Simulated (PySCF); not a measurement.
## Electron correlation in Mn⁺ (manganese, charge +1)

[Ar] 3d4 4s2, high-spin 5D determinant (an excited configuration). Calculation: PySCF 2.14, in ANO-RCC-VTZP (6s5p3d2f1g, 59 functions); scalar relativity by spin-free X2C-1e. Frozen: [Ne]; 14 electrons correlated.

```json
{"level": "CCSD", "correlation energy (mhartree)": "-437.33"}
{"level": "(T)", "correlation energy (mhartree)": "-13.75"}
{"level": "CCSD(T)", "correlation energy (mhartree)": "-451.08"}
```

Diagnostics: T1 = 0.032, D1 = 0.1616, largest double amplitude 0.124.

T1 exceeds 0.03, a sign that the reference determinant is poor.

Cost of the coupled-cluster step: roughly 40 core-seconds, for 14 correlated electrons.
